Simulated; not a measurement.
Results of a calculation; reference values are marked as such.
All-electron atom: Rf II in [Rn] 5f14 6d1 7s2 (the NIST ground configuration).

Level of theory: scalar-relativistic Kohn-Sham, r2SCAN, spin-polarised, spherical densities, finite nucleus; open shells are filled with parallel spins first (spin-orbit coupling, left out, can overturn this in heavy ions); meta-GGA in the generalised Kohn-Sham scheme; Fermi nuclear charge, rms radius 5.95 fm (estimated from 0.836 A^(1/3) + 0.57 fm); hard spherical wall at 3 bohr (a radial shooting solver on a logarithmic mesh with Libxc functionals).

Energy parts (eV):
part                       energy
total                 -1046632.41
kinetic                1309560.89
electron-nucleus      -2722570.88
Hartree                 382520.56
exchange-correlation    -16142.98

Orbitals (lengths in bohr, moments of r in powers of bohr; <r^-3> diverges for s and p1/2; r(max) is where P^2 peaks; r(90%) holds 90 % of the orbital's charge):
| orbital | occ. | eigenvalue (eV) | <r^-3> | <r^2> | r(90%) | r(max) |
|---|---|---|---|---|---|---|
| 1s down | 1 | -157801.0 | - | 0.0001811 | 0.0211 | 0.006350 |
| 1s up | 1 | -157801.0 | - | 0.0001811 | 0.0211 | 0.006350 |
| 2s up | 1 | -31044.97 | - | 0.002659 | 0.0741 | 0.03946 |
| 2s down | 1 | -31044.91 | - | 0.002659 | 0.0741 | 0.03946 |
| 2p up | 3 | -24456.98 | 81710 | 0.002577 | 0.0752 | 0.03520 |
| 2p down | 3 | -24456.94 | 81710 | 0.002577 | 0.0752 | 0.03520 |
| 3s down | 1 | -8148.169 | - | 0.01712 | 0.180 | 0.1129 |
| 3s up | 1 | -8148.168 | - | 0.01712 | 0.180 | 0.1129 |
| 3p up | 3 | -6363.403 | 20860 | 0.01948 | 0.194 | 0.1190 |
| 3p down | 3 | -6363.403 | 20860 | 0.01948 | 0.194 | 0.1190 |
| 3d up | 5 | -5099.998 | 2027 | 0.01647 | 0.184 | 0.09809 |
| 3d down | 5 | -5099.975 | 2027 | 0.01647 | 0.184 | 0.09809 |
| 4s up | 1 | -2225.001 | - | 0.07709 | 0.373 | 0.2502 |
| 4s down | 1 | -2224.974 | - | 0.07709 | 0.373 | 0.2502 |
| 4p up | 3 | -1644.005 | 5852 | 0.09364 | 0.414 | 0.2737 |
| 4p down | 3 | -1643.985 | 5852 | 0.09364 | 0.414 | 0.2737 |
| 4d up | 5 | -1160.107 | 530.7 | 0.1012 | 0.437 | 0.2762 |
| 4d down | 5 | -1160.079 | 530.6 | 0.1012 | 0.437 | 0.2762 |
| 4f up | 7 | -684.3425 | 123.2 | 0.09413 | 0.436 | 0.2354 |
| 4f down | 7 | -684.3143 | 123.2 | 0.09413 | 0.436 | 0.2354 |
| 5s up | 1 | -523.1364 | - | 0.3107 | 0.742 | 0.5064 |
| 5s down | 1 | -523.0396 | - | 0.3107 | 0.742 | 0.5064 |
| 5p up | 3 | -335.9407 | 1538 | 0.4054 | 0.852 | 0.5702 |
| 5p down | 3 | -335.8697 | 1538 | 0.4055 | 0.852 | 0.5702 |
| 5d up | 5 | -166.7239 | 119.3 | 0.5401 | 1.000 | 0.6320 |
| 5d down | 5 | -166.6737 | 119.3 | 0.5399 | 0.999 | 0.6321 |
| 6s up | 1 | -74.1330 | - | 1.490 | 1.65 | 1.054 |
| 6s down | 1 | -73.7103 | - | 1.478 | 1.64 | 1.052 |
| 6p up | 3 | -30.5612 | 239.5 | 2.246 | 2.03 | 1.295 |
| 6p down | 3 | -29.6994 | 243.5 | 2.231 | 2.02 | 1.289 |
| 5f up | 7 | -12.4861 | 16.11 | 1.057 | 1.49 | 0.7426 |
| 5f down | 7 | -12.2729 | 16.22 | 1.046 | 1.48 | 0.7422 |
| 6d up | 1 | 7.9392 | 15.05 | 3.185 | 2.32 | 1.695 |
| 6d down | 0 | 9.0206 | 15.15 | 3.182 | 2.33 | 1.693 |
| 7s up | 1 | 16.9867 | - | 3.877 | 2.49 | 2.086 |
| 7s down | 1 | 17.8036 | - | 3.894 | 2.49 | 2.086 |
| 7p up | 0 | 44.1907 | 225.4 | 3.885 | 2.55 | 2.243 |
| 7p down | 0 | 44.6699 | 223.1 | 3.898 | 2.55 | 2.242 |
| 6f up | 0 | 48.2099 | 5.343 | 3.818 | 2.49 | 2.077 |
| 6f down | 0 | 49.1173 | 5.240 | 3.829 | 2.49 | 2.076 |
| 7d up | 0 | 83.5883 | 27.90 | 3.676 | 2.59 | 2.373 |
| 7d down | 0 | 84.0237 | 28.01 | 3.668 | 2.59 | 2.370 |

The highest occupied level is 7s down at 17.804 eV. The configuration is held as typed, so some empty levels lie below it. The pressure on the wall is 1120 GPa. The electron density at the nucleus is 1.95e+07 e/bohr^3 (large components only). The density falls to 0.001 e/bohr^3 at r = 2.89 bohr.

Run time: the run behind this took 0.42 s on one thread (processor not recorded).
